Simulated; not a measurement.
Species: neutral moscovium. Configuration: [Rn] 5f14 6d10 7s2 7p3 (a chosen configuration; the ground configuration is not known).

All-electron calculation, Dirac Kohn-Sham, BLYP, spin-unpolarised, spherical densities, point nucleus; open shells are shared between the two j in proportion to 2j + 1. Program: a radial shooting solver on a logarithmic mesh with Libxc functionals.

Energy parts (hartree):
part                        energy
total                  -51225.2533
kinetic                 78346.3625
electron-nucleus      -146817.1916
Hartree                 17995.8678
exchange-correlation     -750.2920

Orbitals (lengths in bohr, moments of r in powers of bohr; <r^-3> diverges for s and p1/2; r(max) is where P^2 peaks):
\begin{tabular}{lrrrrr}
orbital & occ. & eigenvalue (hartree) & <r^-3> & r(max) & <r> \\ \hline
1s1/2 & 2 & -7651.819 & - & 0.004770 & 0.009182 \\
2s1/2 & 2 & -1577.320 & - & 0.03245 & 0.03775 \\
2p1/2 & 2 & -1527.256 & - & 0.02079 & 0.02917 \\
2p3/2 & 4 & -1058.247 & 82200 & 0.03350 & 0.04325 \\
3s1/2 & 2 & -424.9519 & - & 0.09428 & 0.1009 \\
3p1/2 & 2 & -403.2159 & - & 0.08579 & 0.09337 \\
3p3/2 & 4 & -289.1211 & 22650 & 0.1103 & 0.1185 \\
3d3/2 & 4 & -259.8077 & 4111 & 0.08316 & 0.1008 \\
3d5/2 & 6 & -241.2330 & 2666 & 0.08900 & 0.1075 \\
4s1/2 & 2 & -123.1310 & - & 0.2094 & 0.2169 \\
4p1/2 & 2 & -112.9562 & - & 0.2043 & 0.2129 \\
4p3/2 & 4 & -80.15177 & 6725 & 0.2489 & 0.2584 \\
4d3/2 & 4 & -65.80651 & 1201 & 0.2349 & 0.2495 \\
4d5/2 & 6 & -60.73463 & 748.7 & 0.2460 & 0.2612 \\
4f5/2 & 6 & -41.94717 & 205.5 & 0.2002 & 0.2402 \\
4f7/2 & 8 & -40.44183 & 185.0 & 0.2049 & 0.2456 \\
5s1/2 & 2 & -32.94987 & - & 0.4162 & 0.4274 \\
5p1/2 & 2 & -28.45520 & - & 0.4203 & 0.4346 \\
5p3/2 & 4 & -18.87354 & 1958 & 0.5032 & 0.5225 \\
5d3/2 & 4 & -12.76264 & 318.9 & 0.5177 & 0.5491 \\
5d5/2 & 6 & -11.44954 & 194.6 & 0.5401 & 0.5743 \\
6s1/2 & 2 & -6.49738 & - & 0.8152 & 0.8592 \\
6p1/2 & 2 & -4.84327 & - & 0.8540 & 0.9132 \\
5f5/2 & 6 & -4.17835 & 41.07 & 0.5730 & 0.6507 \\
5f7/2 & 8 & -3.88715 & 36.35 & 0.5849 & 0.6660 \\
6p3/2 & 4 & -2.70822 & 408.5 & 1.045 & 1.137 \\
6d3/2 & 4 & -0.87811 & 45.68 & 1.219 & 1.422 \\
6d5/2 & 6 & -0.69750 & 26.01 & 1.290 & 1.525 \\
7s1/2 & 2 & -0.67321 & - & 1.804 & 2.052 \\
7p1/2 & 1 & -0.30964 & - & 2.086 & 2.507 \\
7p3/2 & 2 & -0.11839 & 28.36 & 2.901 & 3.660 \\
\end{tabular}

The highest occupied level is 7p3/2 at -3.222 eV. The density falls to 0.001 e/bohr^3 at r = 4.93 bohr.

Run time: the run behind this took 0.28 s of wall time on one thread (processor not recorded).
